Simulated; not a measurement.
Reactions of C₂H₆ClInO, SMILES `C[O][In]([CH3])[Cl]`.

Program: an electronic-structure code. Geometries: PBE0-D4/def2-TZVP. ΔE: electronic, gas phase. CCSD(T)/CBS is the MP2 limit (def2-TZVPP, def2-QZVPP) plus CCSD(T) − MP2 in def2-TZVPP, frozen cores. This one scheme is used for every species. DFT in def2-TZVPP. def2 core potentials past Kr. For In, Sb, Se outer-core shells are correlated without core-valence functions, which leaves a few kJ/mol of doubt a bond. Scalar relativity is left out up to krypton. Each species was taken in one conformer, which may not be the lowest.

| reaction | PBE0-D4 (kJ/mol) | PBE-D4 (kJ/mol) |
| --- | --- | --- |
| `C[O][In]([CH3])[Cl]` + `SB(S)S` → `[CH3][In]([SH])[Cl]` + `COB(S)S` | -125 | -115 |
| `C[O][In]([CH3])[Cl]` + CH₃OH → `COC` + `C[O][InH][Cl]` | 67 | 67 |
| `C[O][In]([CH3])[Cl]` + `CC[O][SbH][SiH3]` → `CC[O][In]([CH3])[Cl]` + `C[O][SbH][SiH3]` | -1 | -2 |
| `C[O][In]([CH3])[Cl]` + `NC(O)(F)F` → `COC(N)(F)F` + `[CH3][In]([OH])[Cl]` | -6 | -5 |
| `C[O][In]([CH3])[Cl]` + `CNP` → `CN(C)P` + `[CH3][In]([OH])[Cl]` | -32 | -32 |
| `C[O][In]([CH3])[Cl]` + `[SiH3]P` → `C[O][InH][CH3]` + `P[SiH2]Cl` | 36 | 35 |
| `C[O][In]([CH3])[Cl]` + `FC(F)(F)[SeH]` → `C[Se]C(F)(F)F` + `C[O][InH][Cl]` | 23 | 24 |

Problem. Give the CCSD(T)/CBS values in the same order. (An estimate is asked.)

Solution. The program gave: -120, 76, -1, -9, -35, 40, 28 kJ/mol.

Largest T1 diagnostic: 0.016, for `C[O][InH][Cl]`.

Wall times of runs on species here (6 to 14 atoms): PBE-D4/def2-TZVPP single point (20 runs), 0.85 to 3.4 s each on 2 to 4 threads, plus one NVIDIA H100 GPU for 2 of the runs; PBE0-D4/def2-TZVP vibrational analysis (15 runs), 29 s to 2.7 min each on 2 to 4 threads. They ran on various AMD EPYC, Arm Neoverse and Intel Xeon processors (where recorded). Some hosts and some GPUs were shared, so the times are rough. The program was a development build.
